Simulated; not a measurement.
Nudged elastic band run: AlF3H6HfO2Si

Input:

```yaml
crystal:
  periodic: [false, false, false]
  atoms:
    - { symbol: Hf, position_ang: [-0.326029, -0.655648, 0.413974] }
    - { symbol: O, position_ang: [-0.787205, -0.053152, 2.212363] }
    - { symbol: Si, position_ang: [-1.211169, 0.544675, 3.724114] }
    - { symbol: H, position_ang: [-2.705333, 0.67264, 3.821203] }
    - { symbol: H, position_ang: [-0.729348, -0.414192, 4.781302] }
    - { symbol: H, position_ang: [-0.567056, 1.88452, 3.942768] }
    - { symbol: F, position_ang: [0.931442, 0.691627, -0.125932] }
    - { symbol: F, position_ang: [-2.022955, -0.500465, -0.472005] }
    - { symbol: F, position_ang: [0.396847, -2.054523, -1.086169] }
    - { symbol: O, position_ang: [0.343984, -2.507872, 1.272631] }
    - { symbol: Al, position_ang: [0.918594, -3.569569, -0.181312] }
    - { symbol: H, position_ang: [2.507156, -3.702109, -0.198833] }
    - { symbol: H, position_ang: [-0.108281, -4.75758, -0.455745] }
    - { symbol: H, position_ang: [0.326656, -2.718952, 2.221639] }
basis:
  gaussian: { orbitals: def2-SVP }
hamiltonian:
  xc: pbe
neb:
  order_check: false
  images: 7
  f_tol: 0.05
  max_iterations: 56
  final_atoms:
    - { symbol: Hf, position_ang: [0.19186752, -0.59070686, 0.20274064] }
    - { symbol: O, position_ang: [0.03467131, -0.36808746, 2.52693388] }
    - { symbol: Si, position_ang: [-1.38906295, 0.06355609, 3.42268515] }
    - { symbol: H, position_ang: [-2.40652692, -0.99590843, 3.16790337] }
    - { symbol: H, position_ang: [-0.95489057, 0.04746806, 4.86102354] }
    - { symbol: H, position_ang: [-1.85740292, 1.43222063, 3.04919006] }
    - { symbol: F, position_ang: [1.87994631, 0.22289611, 0.75904511] }
    - { symbol: F, position_ang: [-1.6386612, 0.01226238, 0.57564255] }
    - { symbol: F, position_ang: [0.25552431, -0.08070565, -1.65728482] }
    - { symbol: O, position_ang: [0.32493906, -2.5349469, 0.19181391] }
    - { symbol: Al, position_ang: [0.49603038, -4.24644083, 0.00063627] }
    - { symbol: H, position_ang: [0.34732496, -4.86571297, -1.46041288] }
    - { symbol: H, position_ang: [0.78372685, -5.10359355, 1.31584346] }
    - { symbol: H, position_ang: [0.89981684, -0.13290062, 2.91423776] }
  initial_path:
    images:
      - { positions_ang: [[-0.326029, -0.655648, 0.413974], [-0.787205, -0.053152, 2.212363], [-1.211169, 0.544675, 3.724114], [-2.705333, 0.67264, 3.821203], [-0.729348, -0.414192, 4.781302], [-0.567056, 1.88452, 3.942768], [0.931442, 0.691627, -0.125932], [-2.022955, -0.500465, -0.472005], [0.396847, -2.054523, -1.086169], [0.343984, -2.507872, 1.272631], [0.918594, -3.569569, -0.181312], [2.507156, -3.702109, -0.198833], [-0.108281, -4.75758, -0.455745], [0.326656, -2.718952, 2.221639]] }
      - { positions_ang: [[-0.31959914, -0.51270571, 0.2900813], [-0.59890741, -0.01937984, 2.23876847], [-1.2031001, 0.3090475, 3.65558323], [-2.54877383, 0.16022974, 3.57786711], [-0.67369156, -0.56005897, 4.73570622], [-0.91211057, 1.60430451, 3.92916538], [1.06616641, 0.53703362, -0.33291495], [-1.88723287, -0.03228275, -0.53305495], [0.02089206, -1.99901012, -0.94866575], [0.56297926, -2.32128938, 1.10929282], [0.89400926, -3.54848622, 0.0671909], [2.23653646, -3.91170657, -0.19021201], [-0.11484283, -4.55334759, 0.14800157], [0.44497787, -2.29294822, 2.12318867]] }
      - { positions_ang: [[-0.31316928, -0.36976342, 0.1661886], [-0.41060981, 0.01439232, 2.26517393], [-1.1950312, 0.07342, 3.58705246], [-2.39221465, -0.35218051, 3.33453123], [-0.61803511, -0.70592595, 4.69011044], [-1.25716514, 1.32408903, 3.91556275], [1.20089082, 0.38244023, -0.5398979], [-1.75151075, 0.43589951, -0.5941049], [-0.35506289, -1.94349723, -0.81116251], [0.78197452, -2.13470677, 0.94595464], [0.86942452, -3.52740343, 0.3156938], [1.96591691, -4.12130415, -0.18159102], [-0.12140466, -4.34911519, 0.75174815], [0.56329973, -1.86694443, 2.02473834]] }
      - { positions_ang: [[-0.30673943, -0.22682114, 0.04229589], [-0.22231222, 0.04816447, 2.2915794], [-1.18696231, -0.16220749, 3.51852169], [-2.23565548, -0.86459077, 3.09119534], [-0.56237867, -0.85179292, 4.64451466], [-1.60221971, 1.04387354, 3.90196013], [1.33561523, 0.22784685, -0.74688085], [-1.61578862, 0.90408176, -0.65515486], [-0.73101783, -1.88798435, -0.67365926], [1.00096977, -1.94812415, 0.78261646], [0.84483978, -3.50632065, 0.5641967], [1.69529737, -4.33090172, -0.17297004], [-0.12796649, -4.14488278, 1.35549472], [0.6816216, -1.44094065, 1.92628801]] }
      - { positions_ang: [[-0.30030957, -0.08387885, -0.08159681], [-0.03401463, 0.08193663, 2.31798487], [-1.17889341, -0.39783499, 3.44999092], [-2.07909631, -1.37700103, 2.84785946], [-0.50672222, -0.9976599, 4.59891888], [-1.94727429, 0.76365806, 3.8883575], [1.47033964, 0.07325346, -0.9538638], [-1.48006649, 1.37226401, -0.71620481], [-1.10697277, -1.83247146, -0.53615602], [1.21996503, -1.76154154, 0.61927828], [0.82025504, -3.48523786, 0.81269961], [1.42467782, -4.54049929, -0.16434905], [-0.13452832, -3.94065038, 1.95924129], [0.79994347, -1.01493686, 1.82783768]] }
      - { positions_ang: [[-0.17726529, -0.21058585, -0.01051245], [-0.01684314, -0.03056939, 2.37022212], [-1.23143579, -0.28248722, 3.44316448], [-2.16095396, -1.28172788, 2.92787044], [-0.61876431, -0.73637791, 4.66444504], [-1.92480645, 0.9307987, 3.67856564], [1.57274131, 0.11066412, -0.52563657], [-1.51971517, 1.0322636, -0.39324297], [-0.7663485, -1.39453001, -0.81643822], [0.99620854, -1.95489288, 0.51241218], [0.73919887, -3.6755386, 0.60968377], [1.15533961, -4.62180271, -0.48836501], [0.09503547, -4.23138617, 1.79839183], [0.82491181, -0.7944278, 2.0994377]] }
      - { positions_ang: [[-0.05422102, -0.33729285, 0.06057191], [0.00032834, -0.14307541, 2.42245938], [-1.28397818, -0.16713945, 3.43633804], [-2.24281161, -1.18645473, 3.00788141], [-0.73080639, -0.47509592, 4.72997121], [-1.9023386, 1.09793934, 3.46877378], [1.67514298, 0.14807478, -0.09740935], [-1.55936385, 0.6922632, -0.07028113], [-0.42572423, -0.95658856, -1.09672042], [0.77245205, -2.14824422, 0.40554609], [0.65814271, -3.86583934, 0.40666794], [0.88600139, -4.70310613, -0.81238097], [0.32459926, -4.52212197, 1.63754237], [0.84988016, -0.57391874, 2.37103772]] }
      - { positions_ang: [[0.06882325, -0.46399986, 0.13165628], [0.01749983, -0.25558144, 2.47469663], [-1.33652056, -0.05179168, 3.4295116], [-2.32466927, -1.09118158, 3.08789239], [-0.84284848, -0.21381393, 4.79549738], [-1.87987076, 1.26507999, 3.25898192], [1.77754464, 0.18548545, 0.33081788], [-1.59901252, 0.35226279, 0.25268071], [-0.08509996, -0.51864711, -1.37700262], [0.54869556, -2.34159556, 0.29868], [0.57708655, -4.05614009, 0.2036521], [0.61666318, -4.78440955, -1.13639693], [0.55416306, -4.81285776, 1.47669291], [0.8748485, -0.35340968, 2.64263774]] }
      - { positions_ang: [[0.19186752, -0.59070686, 0.20274064], [0.03467131, -0.36808746, 2.52693388], [-1.38906295, 0.06355609, 3.42268515], [-2.40652692, -0.99590843, 3.16790337], [-0.95489057, 0.04746806, 4.86102354], [-1.85740292, 1.43222063, 3.04919006], [1.87994631, 0.22289611, 0.75904511], [-1.6386612, 0.01226238, 0.57564255], [0.25552431, -0.08070565, -1.65728482], [0.32493906, -2.5349469, 0.19181391], [0.49603038, -4.24644083, 0.00063627], [0.34732496, -4.86571297, -1.46041288], [0.78372685, -5.10359355, 1.31584346], [0.89981684, -0.13290062, 2.91423776]] }
```

Launched with:

```bash
$ dft run input.yaml --threads 4 --pin off --max-ram 5120MiB --backend cpu --events-out ev --progress --plain --runs-dir out
```

Output, in part (warnings, iteration lines, the closing report on the highest movable image, with atoms numbered from 0):

```
NEB end point (image 0): max|allowed force component| = 1.119e-2 eV/Å (the criterion of neb.relax_end_points is 1.000e-2)
NEB end point (image 8): max|allowed force component| = 2.303e-2 eV/Å (the criterion of neb.relax_end_points is 1.000e-2)
NEB iter   1: max|band force component| = 5.342e1 eV/Å  barrier→ = 14.9213 eV  barrier← = 13.8090 eV  Δτ_max = 0.2000 Å  (290 SCF iters)
NEB iter   2: max|band force component| = 9.807e0 eV/Å  barrier→ = 3.7393 eV  barrier← = 2.6270 eV  Δτ_max = 0.2000 Å  (284 SCF iters)
NEB iter   3: max|band force component| = 6.099e0 eV/Å  barrier→ = 2.3082 eV  barrier← = 1.1959 eV  Δτ_max = 0.2000 Å  (257 SCF iters)
NEB iter   4: max|band force component| = 2.402e0 eV/Å  barrier→ = 1.5817 eV  barrier← = 0.4694 eV  Δτ_max = 0.2000 Å  (255 SCF iters)
NEB iter   5: max|band force component| = 1.727e0 eV/Å  barrier→ = 1.4803 eV  barrier← = 0.3680 eV  Δτ_max = 0.2000 Å  (253 SCF iters)
NEB iter   6: max|band force component| = 1.561e0 eV/Å  barrier→ = 1.4284 eV  barrier← = 0.3161 eV  Δτ_max = 0.2000 Å  (243 SCF iters)
NEB iter   7: max|band force component| = 8.021e-1 eV/Å  barrier→ = 1.3789 eV  barrier← = 0.2666 eV  Δτ_max = 0.2000 Å  (239 SCF iters)
NEB iter   8: max|band force component| = 6.744e-1 eV/Å  barrier→ = 1.3348 eV  barrier← = 0.2225 eV  Δτ_max = 0.1998 Å  (242 SCF iters)
NEB iter   9: max|band force component| = 3.424e-1 eV/Å  barrier→ = 1.2944 eV  barrier← = 0.1821 eV  CI = image 5  Δτ_max = 0.2000 Å  (241 SCF iters)
NEB iter  10: max|band force component| = 1.221e0 eV/Å  barrier→ = 1.4197 eV  barrier← = 0.3074 eV  CI = image 5  Δτ_max = 0.0999 Å  (237 SCF iters)
NEB iter  11: max|band force component| = 7.143e-1 eV/Å  barrier→ = 1.4041 eV  barrier← = 0.2918 eV  CI = image 5  Δτ_max = 0.1402 Å  (221 SCF iters)
NEB iter  12: max|band force component| = 2.960e-1 eV/Å  barrier→ = 1.4474 eV  barrier← = 0.3351 eV  CI = image 5  Δτ_max = 0.1487 Å  (231 SCF iters)
NEB iter  13: max|band force component| = 4.895e-1 eV/Å  barrier→ = 1.4532 eV  barrier← = 0.3408 eV  CI = image 5  Δτ_max = 0.0744 Å  (233 SCF iters)
NEB iter  14: max|band force component| = 2.034e-1 eV/Å  barrier→ = 1.4361 eV  barrier← = 0.3237 eV  CI = image 5  Δτ_max = 0.1173 Å  (221 SCF iters)
NEB iter  15: max|band force component| = 1.453e-1 eV/Å  barrier→ = 1.4231 eV  barrier← = 0.3108 eV  CI = image 5  Δτ_max = 0.1443 Å  (218 SCF iters)
NEB iter  16: max|band force component| = 2.982e-1 eV/Å  barrier→ = 1.4071 eV  barrier← = 0.2948 eV  CI = image 5  Δτ_max = 0.0718 Å  (228 SCF iters)
NEB iter  17: max|band force component| = 2.188e-1 eV/Å  barrier→ = 1.3973 eV  barrier← = 0.2850 eV  CI = image 5  Δτ_max = 0.0722 Å  (215 SCF iters)
NEB iter  18: max|band force component| = 1.676e-1 eV/Å  barrier→ = 1.3838 eV  barrier← = 0.2715 eV  CI = image 5  Δτ_max = 0.0721 Å  (213 SCF iters)
NEB iter  19: max|band force component| = 1.843e-1 eV/Å  barrier→ = 1.3667 eV  barrier← = 0.2544 eV  CI = image 5  Δτ_max = 0.0721 Å  (220 SCF iters)
NEB iter  20: max|band force component| = 2.089e-1 eV/Å  barrier→ = 1.3454 eV  barrier← = 0.2331 eV  CI = image 5  Δτ_max = 0.0721 Å  (221 SCF iters)
NEB iter  21: max|band force component| = 2.705e-1 eV/Å  barrier→ = 1.3214 eV  barrier← = 0.2091 eV  CI = image 5  Δτ_max = 0.0360 Å  (219 SCF iters)
NEB iter  22: max|band force component| = 2.839e-1 eV/Å  barrier→ = 1.3133 eV  barrier← = 0.2009 eV  CI = image 5  Δτ_max = 0.0360 Å  (223 SCF iters)
NEB iter  23: max|band force component| = 2.672e-1 eV/Å  barrier→ = 1.3037 eV  barrier← = 0.1914 eV  CI = image 5  Δτ_max = 0.0721 Å  (221 SCF iters)
NEB iter  24: max|band force component| = 2.400e-1 eV/Å  barrier→ = 1.2844 eV  barrier← = 0.1721 eV  CI = image 5  Δτ_max = 0.0723 Å  (218 SCF iters)
NEB iter  25: max|band force component| = 2.309e-1 eV/Å  barrier→ = 1.2643 eV  barrier← = 0.1519 eV  CI = image 5  Δτ_max = 0.0362 Å  (223 SCF iters)
NEB iter  26: max|band force component| = 3.584e-1 eV/Å  barrier→ = 1.2607 eV  barrier← = 0.1484 eV  CI = image 5  Δτ_max = 0.0180 Å  (220 SCF iters)
NEB iter  27: max|band force component| = 2.804e-1 eV/Å  barrier→ = 1.2561 eV  barrier← = 0.1437 eV  CI = image 5  Δτ_max = 0.0360 Å  (224 SCF iters)
NEB iter  28: max|band force component| = 2.764e-1 eV/Å  barrier→ = 1.2485 eV  barrier← = 0.1362 eV  CI = image 5  Δτ_max = 0.0720 Å  (221 SCF iters)
NEB iter  29: max|band force component| = 2.251e-1 eV/Å  barrier→ = 1.2353 eV  barrier← = 0.1230 eV  CI = image 5  Δτ_max = 0.1439 Å  (218 SCF iters)
NEB iter  30: max|band force component| = 1.828e-1 eV/Å  barrier→ = 1.2164 eV  barrier← = 0.1041 eV  CI = image 5  Δτ_max = 0.1434 Å  (229 SCF iters)
NEB iter  31: max|band force component| = 3.469e-1 eV/Å  barrier→ = 1.2063 eV  barrier← = 0.0940 eV  CI = image 5  Δτ_max = 0.0720 Å  (232 SCF iters)
NEB iter  32: max|band force component| = 1.353e-1 eV/Å  barrier→ = 1.2040 eV  barrier← = 0.0917 eV  CI = image 5  Δτ_max = 0.1436 Å  (218 SCF iters)
NEB iter  33: max|band force component| = 2.040e0 eV/Å  barrier→ = 1.2049 eV  barrier← = 0.0926 eV  CI = image 6  Δτ_max = 0.0721 Å  (231 SCF iters)
NEB iter  34: max|band force component| = 1.656e0 eV/Å  barrier→ = 1.2122 eV  barrier← = 0.0998 eV  CI = image 4  Δτ_max = 0.1446 Å  (225 SCF iters)
NEB iter  35: max|band force component| = 9.629e-1 eV/Å  barrier→ = 1.3031 eV  barrier← = 0.1908 eV  CI = image 4  Δτ_max = 0.2000 Å  (236 SCF iters)
NEB iter  36: max|band force component| = 5.043e-1 eV/Å  barrier→ = 1.2705 eV  barrier← = 0.1582 eV  CI = image 4  Δτ_max = 0.1911 Å  (239 SCF iters)
NEB iter  37: max|band force component| = 4.725e-1 eV/Å  barrier→ = 1.2012 eV  barrier← = 0.0889 eV  CI = image 4  Δτ_max = 0.1995 Å  (233 SCF iters)
NEB iter  38: max|band force component| = 1.377e0 eV/Å  barrier→ = 1.1915 eV  barrier← = 0.0792 eV  CI = image 5  Δτ_max = 0.0974 Å  (228 SCF iters)
NEB iter  39: max|band force component| = 2.039e0 eV/Å  barrier→ = 1.2151 eV  barrier← = 0.1028 eV  CI = image 4  Δτ_max = 0.0487 Å  (231 SCF iters)
NEB iter  40: max|band force component| = 1.093e0 eV/Å  barrier→ = 1.2066 eV  barrier← = 0.0943 eV  CI = image 5  Δτ_max = 0.0980 Å  (226 SCF iters)
NEB iter  41: max|band force component| = 4.429e-1 eV/Å  barrier→ = 1.2022 eV  barrier← = 0.0898 eV  CI = image 5  Δτ_max = 0.1703 Å  (223 SCF iters)
NEB iter  42: max|band force component| = 4.020e-1 eV/Å  barrier→ = 1.1972 eV  barrier← = 0.0849 eV  CI = image 5  Δτ_max = 0.1654 Å  (226 SCF iters)
NEB iter  43: max|band force component| = 3.537e-1 eV/Å  barrier→ = 1.1943 eV  barrier← = 0.0820 eV  CI = image 5  Δτ_max = 0.0629 Å  (227 SCF iters)
NEB iter  44: max|band force component| = 1.826e-1 eV/Å  barrier→ = 1.1932 eV  barrier← = 0.0809 eV  CI = image 5  Δτ_max = 0.0477 Å  (227 SCF iters)
NEB iter  45: max|band force component| = 1.091e-1 eV/Å  barrier→ = 1.1925 eV  barrier← = 0.0802 eV  CI = image 5  Δτ_max = 0.0735 Å  (224 SCF iters)
NEB iter  46: max|band force component| = 1.832e-1 eV/Å  barrier→ = 1.1922 eV  barrier← = 0.0799 eV  CI = image 5  Δτ_max = 0.0372 Å  (225 SCF iters)
NEB iter  47: max|band force component| = 1.170e-1 eV/Å  barrier→ = 1.1919 eV  barrier← = 0.0796 eV  CI = image 5  Δτ_max = 0.0373 Å  (231 SCF iters)
NEB iter  48: max|band force component| = 5.233e-2 eV/Å  barrier→ = 1.1913 eV  barrier← = 0.0790 eV  CI = image 5  Δτ_max = 0.0353 Å  (230 SCF iters)
NEB iter  49: max|band force component| = 3.752e-2 eV/Å  barrier→ = 1.1914 eV  barrier← = 0.0790 eV  CI = image 5  Δτ_max = 0.0000 Å  (458 SCF iters)
Total energy: -28101.29243519 eV, -1032.7034492531 hartree
Atom 0 at    -0.145618    -0.793862     0.195210 Å, force    -0.012452    -0.009398    -0.028407 eV/Å
Atom 1 at    -0.019722    -0.408775     2.494674 Å, force     0.000861     0.004688     0.003039 eV/Å
Atom 2 at    -1.170563     0.396348     3.507731 Å, force     0.001203    -0.004981    -0.004489 eV/Å
Atom 3 at    -2.421302    -0.417641     3.626697 Å, force    -0.000230    -0.000087     0.001145 eV/Å
Atom 4 at    -0.524523     0.547378     4.853925 Å, force    -0.000315    -0.000950     0.000199 eV/Å
Atom 5 at    -1.402536     1.718476     2.858024 Å, force     0.001238     0.001492     0.002542 eV/Å
Atom 6 at     1.171611     0.592628    -0.091395 Å, force    -0.001663    -0.001116     0.001776 eV/Å
Atom 7 at    -1.965063    -0.206929     0.594047 Å, force     0.002354     0.002600    -0.000430 eV/Å
Atom 8 at    -0.410818    -1.546165    -1.579223 Å, force     0.003382     0.016021     0.029654 eV/Å
Atom 9 at     0.552781    -2.493784     0.918241 Å, force     0.008305    -0.030712    -0.019954 eV/Å
Atom 10 at     0.867824    -3.998163     0.093518 Å, force     0.000324     0.019000     0.015952 eV/Å
Atom 11 at     2.282967    -4.168693    -0.621428 Å, force    -0.002238    -0.006145     0.001362 eV/Å
Atom 12 at    -0.248272    -5.134447     0.187751 Å, force     0.003570     0.003658    -0.000228 eV/Å
Atom 13 at     0.400539    -1.226971     2.832226 Å, force    -0.004338     0.005930    -0.002161 eV/Å
Dipole moment:    -0.007418    -0.090446     0.976571 e Å
```

The forces met the threshold. A vibrational analysis at the climbing image gives one clearly imaginary mode, 55i cm⁻¹: a first-order saddle point. The orbitals stay closed-shell, which can raise the energy where a bond breaks towards radicals; this wasn't checked here.

Final band (atoms are numbered from 1 in the order of the input):

```json
{"image": "0", "path coordinate (Å)": "0.00", "energy (kcal/mol)": "0.0", "F9–Al11 (Å)": "1.84", "O10–H14 (Å)": "0.97", "O2–H14 (Å)": "2.89"}
{"image": "1", "path coordinate (Å)": "1.10", "energy (kcal/mol)": "0.1", "F9–Al11 (Å)": "1.84", "O10–H14 (Å)": "0.97", "O2–H14 (Å)": "2.90"}
{"image": "2", "path coordinate (Å)": "2.20", "energy (kcal/mol)": "0.6", "F9–Al11 (Å)": "1.84", "O10–H14 (Å)": "0.97", "O2–H14 (Å)": "2.84"}
{"image": "3", "path coordinate (Å)": "3.30", "energy (kcal/mol)": "11.1", "F9–Al11 (Å)": "1.89", "O10–H14 (Å)": "1.01", "O2–H14 (Å)": "1.83"}
{"image": "4", "path coordinate (Å)": "4.40", "energy (kcal/mol)": "22.2", "F9–Al11 (Å)": "2.03", "O10–H14 (Å)": "2.09", "O2–H14 (Å)": "0.99"}
{"image": "5", "path coordinate (Å)": "5.50", "energy (kcal/mol)": "27.5", "F9–Al11 (Å)": "3.23", "O10–H14 (Å)": "2.30", "O2–H14 (Å)": "0.98"}
{"image": "6", "path coordinate (Å)": "7.20", "energy (kcal/mol)": "26.9", "F9–Al11 (Å)": "3.91", "O10–H14 (Å)": "2.35", "O2–H14 (Å)": "0.98"}
{"image": "7", "path coordinate (Å)": "8.90", "energy (kcal/mol)": "26.0", "F9–Al11 (Å)": "4.36", "O10–H14 (Å)": "3.48", "O2–H14 (Å)": "0.98"}
{"image": "8", "path coordinate (Å)": "10.59", "energy (kcal/mol)": "25.7", "F9–Al11 (Å)": "4.49", "O10–H14 (Å)": "3.68", "O2–H14 (Å)": "0.98"}
```

Time of the run: 17 min on 4 threads of Arm Neoverse V2, with other jobs on the host, peak memory 0.28 GiB.
